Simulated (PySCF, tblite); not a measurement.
Species: C4H7F3Si2.
SMILES: `C=C1[SiH2]C[Si@H]1C(F)(F)F`

Theory: PBE0/pcSseg-1 in PySCF (dipole) on a GFN2-xTB geometry, gas phase.

Take the most abundant isotopes and a rigid rotor. 

Task: Give the principal moments of inertia and the rotational constants in MHz.

Result: Ia = 273.95, Ib = 606.19, Ic = 700.37 u·Å²; 505379 MHz·u·Å²/I gives A = 1845, B = 833.7, C = 721.6 MHz.

Task: Classify the top.

Result: An asymmetric top: κ = (2 × 833.7 − 1845 − 721.6)/(1845 − 721.6) = -0.80.

Task: What does the inertial defect say?

Result: Not planar: Δ = Ic − Ia − Ib = -179.76 u·Å². For a rigid frame Δ = −2 Σ m c², so Σ m c² = 89.88 u·Å² lies off the ab plane: 11.84 from hydrogen and 78.04 from heavier atoms. The atom farthest from that plane is 2.37 Å away.

Task: Give the other two planar moments, Paa and Pbb, and the rms extents of the mass along the axes.

Result: Paa = Σ m a² = (Ib + Ic − Ia)/2 = 516.31 and Pbb = Σ m b² = (Ia + Ic − Ib)/2 = 184.06 u·Å². With the mass M = 168.00 u, the rms extents √(P/M) along a, b and c are 1.75, 1.05, 0.73 Å.

Task: Give the coordinates in the principal-axis frame, origin at the centre of mass.

Result: The sense of each axis is arbitrary; atoms in the order of the calculation.
```json
{"atom": "C1", "mass (u)": "12.000", "a (Å)": "-1.641", "b (Å)": "2.240", "c (Å)": "0.066"}
{"atom": "C2", "mass (u)": "12.000", "a (Å)": "-1.421", "b (Å)": "0.937", "c (Å)": "0.157"}
{"atom": "Si3", "mass (u)": "27.977", "a (Å)": "-2.367", "b (Å)": "-0.590", "c (Å)": "-0.513"}
{"atom": "C4", "mass (u)": "12.000", "a (Å)": "-1.085", "b (Å)": "-1.631", "c (Å)": "0.492"}
{"atom": "Si5", "mass (u)": "27.977", "a (Å)": "-0.076", "b (Å)": "-0.095", "c (Å)": "1.010"}
{"atom": "C6", "mass (u)": "12.000", "a (Å)": "1.522", "b (Å)": "-0.007", "c (Å)": "-0.102"}
{"atom": "F7", "mass (u)": "18.998", "a (Å)": "1.253", "b (Å)": "-0.210", "c (Å)": "-1.409"}
{"atom": "F8", "mass (u)": "18.998", "a (Å)": "2.452", "b (Å)": "-0.928", "c (Å)": "0.232"}
{"atom": "F9", "mass (u)": "18.998", "a (Å)": "2.145", "b (Å)": "1.188", "c (Å)": "-0.031"}
{"atom": "H10", "mass (u)": "1.008", "a (Å)": "-0.997", "b (Å)": "2.974", "c (Å)": "0.528"}
{"atom": "H11", "mass (u)": "1.008", "a (Å)": "-2.481", "b (Å)": "2.638", "c (Å)": "-0.483"}
{"atom": "H12", "mass (u)": "1.008", "a (Å)": "-2.305", "b (Å)": "-0.765", "c (Å)": "-1.962"}
{"atom": "H13", "mass (u)": "1.008", "a (Å)": "-3.746", "b (Å)": "-0.705", "c (Å)": "-0.033"}
{"atom": "H14", "mass (u)": "1.008", "a (Å)": "-1.525", "b (Å)": "-2.158", "c (Å)": "1.333"}
{"atom": "H15", "mass (u)": "1.008", "a (Å)": "-0.541", "b (Å)": "-2.373", "c (Å)": "-0.086"}
{"atom": "H16", "mass (u)": "1.008", "a (Å)": "0.420", "b (Å)": "0.133", "c (Å)": "2.366"}
```

Task: Predict some low-J microwave lines.

Result: The dipole components are |μa| = 2.64 D, |μb| = 0.16 D, |μc| = 1.19 D. Intensities carry the squares of the components, which stand as 1.00 : 0.00 : 0.21 (a : b : c). Some lines, for components of 0.1 D or more:

```
type  branch         J(Ka,Kc)    MHz  lower level (cm⁻¹)
   a       Q  3(1,2) ← 3(1,3)    672               0.335
   b       R  1(1,1) ← 0(0,0)   2566               0.000
   c       R  1(1,0) ← 0(0,0)   2679               0.000
   a       R  2(0,2) ← 1(0,1)   3102               0.052
   a       R  2(1,1) ← 1(1,0)   3223               0.089
   b       Q  2(2,1) ← 2(1,2)   3370               0.186
   b       R  4(1,3) ← 3(2,2)   3555               0.454
   c       Q  5(3,3) ← 5(2,3)   5119               0.929
   b       Q  5(3,2) ← 5(2,3)   5132               0.929
   b       R  5(1,4) ← 4(2,3)   5355               0.661
   b       R  4(0,4) ← 3(1,3)   5367               0.335
   b       R  3(1,3) ← 2(0,2)   5400               0.155
   a       R  4(1,4) ← 3(1,3)   5981               0.335
   a       R  4(0,4) ← 3(0,3)   6136               0.310
   a       R  4(2,3) ← 3(2,2)   6214               0.454
   a       R  4(3,2) ← 3(3,1)   6238               0.632
   c       R  2(2,0) ← 1(1,0)   6265               0.089
   a       R  4(1,3) ← 3(1,2)   6426               0.358
   b       Q  5(4,1) ← 5(3,2)   7437               1.101
   c       Q  4(4,1) ← 4(3,1)   7452               0.840
   b       Q  4(4,1) ← 4(3,2)   7455               0.840
   a       R  5(2,3) ← 4(2,2)   7919               0.665
   c       R  5(1,4) ← 4(0,4)   9745               0.514
   b       R  4(3,2) ← 3(2,1)  11535               0.455
   c       R  4(4,0) ← 3(3,0)  13692               0.632
   b       R  5(4,2) ← 4(3,1)  15248               0.840
   c       R  5(4,2) ← 4(3,2)  15251               0.840
```

Task: Estimate the classical rotational partition function at 25 K, 100 K and 200 K.

Result: Point group C1, symmetry number σ = 1; q = (√π/σ)·√((kT/h)³/(ABC)), k/h = 20836.6 MHz/K: 20000 at 25 K, 160000 at 100 K, 453000 at 200 K.

Its GFN2-xTB frequencies are all real (lowest 24 cm⁻¹). No vibrational averaging or centrifugal distortion is included, and the geometry carries the error of its method.

Time: 2.1 min wall (with the writing of density and orbital grids); peak memory 0.91 GiB. Hardware: Intel Xeon at 2.50 GHz, one thread, on a shared host. This is the PBE0/pcSseg-1 job that gave the dipole, with the shieldings it also computed.

Shape of the structure used: `[CH2:1]=[C:2]1[SiH2:3][CH2:4][Si@H:5]1[C:6]([F:7])([F:8])[F:9]`: C4–Si5–C6–F7 46°.
